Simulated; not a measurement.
Start from `NC(S)O[SiH3]` and change one atom or group to get `NC(S)C=O`.

PBE0-D4/def2-TZVP geometries, multiplicity 1. Each molecule was computed in one conformer, which needn't be the lowest.

| property | `NC(S)O[SiH3]` |
| --- | --- |
| HOMO–LUMO gap (PBE/def2-TZVPP) / eV | 5.06 |
| LUMO energy (PBE/def2-TZVPP) / eV | -0.82 |
| LUMO energy (PBE0/def2-TZVPP) / eV | 0.11 |
| HOMO energy (PBE0/def2-TZVPP) / eV | -7.14 |
| HOMO–LUMO gap (B3LYP/def2-TZVPP) / eV | 6.71 |
| size of the dipole moment (PBE/def2-TZVPP) / D | 1.59 |

Task: Give the same properties after the change, and the shifts. (Best estimate.)

Result: The calculation gave: 
| property | `NC(S)C=O` | shift |
| --- | --- | --- |
| HOMO–LUMO gap (PBE/def2-TZVPP) / eV | 3.39 | -1.67 |
| LUMO energy (PBE/def2-TZVPP) / eV | -2.42 | -1.60 |
| LUMO energy (PBE0/def2-TZVPP) / eV | -1.27 | -1.38 |
| HOMO energy (PBE0/def2-TZVPP) / eV | -7.23 | -0.09 |
| HOMO–LUMO gap (B3LYP/def2-TZVPP) / eV | 5.46 | -1.25 |
| size of the dipole moment (PBE/def2-TZVPP) / D | 1.67 | 0.08 |

With PBE0 the HOMO falls by 0.09 eV and the LUMO falls by 1.38 eV, so the gap narrows by about 1.29 eV. PBE moves the HOMO by 0.07 eV and ωB97M-V by -0.13 eV. Dipoles are sizes alone; their direction can turn.

B3LYP here is the variant with VWN-RPA as its local correlation; programs differ in this.

Positive LUMOs are unbound, so they and the gaps depend on the basis.

Wall-clock times of runs on species here (10 to 12 atoms): PBE0-D4/def2-TZVPP single point (2 runs), 2.1 to 6.5 s each; wB97M-V/def2-TZVPP single point (2 runs), 6.5 to 23 s each; PBE0-D4/def2-TZVP relaxation (2 runs), 41 to 84 s each. They ran on 4 threads of AMD EPYC 7B13 or Arm Neoverse N1. The hosts were shared with other jobs. The program was a development build.
